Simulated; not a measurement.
Sr4+, configuration [Ar] 3d8 4s2 4p4 4f2 (not the ground configuration).

Calculated with a radial shooting solver on a logarithmic mesh with Libxc functionals: non-relativistic Kohn-Sham, LDA (Slater exchange, Perdew-Wang correlation), spin-polarised, spherical densities, point nucleus; open shells are filled with parallel spins first (spin-orbit coupling, left out, can overturn this in heavy ions); relativity is left out, which matters for an element this heavy.

Energy parts (hartree):
| part | energy |
|---|---|
| total | -3111.89678 |
| kinetic | 3109.63839 |
| electron-nucleus | -7316.51917 |
| Hartree | 1190.97657 |
| exchange-correlation | -95.99257 |

Orbitals (lengths in bohr, moments of r in powers of bohr):
orbital  occ.  eigenvalue (hartree)       <r^4>
1s up       1             -576.8588  0.00001191
1s down     1             -576.8435  0.00001191
2s up       1             -80.59817    0.002332
2s down     1             -80.47938    0.002326
2p up       3             -73.84513    0.001589
2p down     3             -73.75000    0.001583
3s up       1             -15.30224      0.1209
3s down     1             -15.14947      0.1215
3p up       3             -12.83734      0.1276
3p down     3             -12.68154      0.1284
3d up       5              -8.40284      0.1369
3d down     3              -8.23309      0.1386
4s up       1              -3.72150       4.179
4s down     1              -3.58573       4.240
4p up       3              -2.99512       5.783
4p down     1              -2.86146       5.922
4f up       2              -0.86193       84.54
4f down     0              -0.77084       113.0

The highest occupied level is 4f up at -23.454 eV. The electron density at the nucleus is 3.799e+04 e/bohr^3. The spin density at the nucleus is -1.242 e/bohr^3 (1s -0.554, 2s -2.427, 3s 1.565, 4s 0.173). The density falls to 0.001 e/bohr^3 at r = 4.04 bohr. Spin moment in Bohr magnetons: 6. Virial ratio -V/T = 2.00073. Summed over all electrons, <r^2> = 29.99 bohr^2, which gives a Langevin (diamagnetic) susceptibility term of -23.8 x 10^-6 cm^3/mol.

The calculation behind this took 0.2 s of wall time on one thread (processor not recorded).
